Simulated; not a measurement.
`CB(C)[SiH2]Cl` + `[NH2][Al]([Cl])[Cl]` → `CB[SiH2]Cl` + `C[NH][Al]([Cl])[Cl]`  (redistribution)

Gas-phase electronic energies from the program, PBE0-D4/def2-TZVP geometries. CCSD(T)/CBS adds triple-zeta CCSD(T) − MP2 to the extrapolated MP2 energy (def2 sets, frozen cores). DFT in def2-TZVPP. Each species was taken in one conformer, which may not be the lowest.

```tsv
level	ΔE (kJ/mol)	difference from CCSD(T)/CBS
PBE-D4	98.6	0.5
r2SCAN-D4	102.2	4.1
PBE0-D4	98.9	0.8
ωB97M-V	99.1	1.0
B2PLYP	94.7	-3.4
PBE	96.7	-1.4
r2SCAN	101.6	3.5
PBE0	97.1	-1.0
MP2/def2-TZVPP	99.7	1.6
SCS-MP2/def2-TZVPP	92.7	-5.4
CCSD/def2-TZVPP	94.0	-4.1
CCSD(T)/def2-TZVPP	95.2	-2.9
SCS-MP2/def2-QZVPP	94.4	-3.7
HF/CBS(def2)	84.8	-13.3
MP2/CBS(def2)	102.5	4.4
CCSD/CBS(def2)	96.9	-1.2
CCSD(T)/CBS	98.1	0
```

Largest T1 diagnostic among the species: 0.010.

In def2-TZVPP, CCSD(T) changes the Hartree–Fock value by +10.3 kJ/mol (the triples alone add +1.2 kJ/mol) and MP2 changes it by +14.7 kJ/mol. The D4 term adds +3.1 kJ/mol with B3LYP and +1.8 kJ/mol with PBE0; it sums over pairs of atoms, weighted by their polarisabilities, and B3LYP, whose exchange is more repulsive, gets the larger term.

B3LYP here is the variant with VWN-RPA as its local correlation; programs differ in this.

CCSD(T)/CBS has its own doubt, a few kJ/mol and more with outer-core shells, so smaller differences from it don't rank the levels.

Wall-clock times of runs on species here (6 to 13 atoms): PBE-D4/def2-TZVPP single point (4 runs), 2 to 3.9 s each; B97M-V/def2-TZVPP single point (3 runs), 8 to 16 s each; MP2/def2-QZVPP single point (4 runs), 14 to 32 s each; PBE0-D4/def2-TZVP vibrational analysis (3 runs), 55 s to 3 min each. They ran on 2 to 4 threads of Arm Neoverse V1 or Arm Neoverse V2 (where recorded). Some hosts were shared, and the program was a development build.
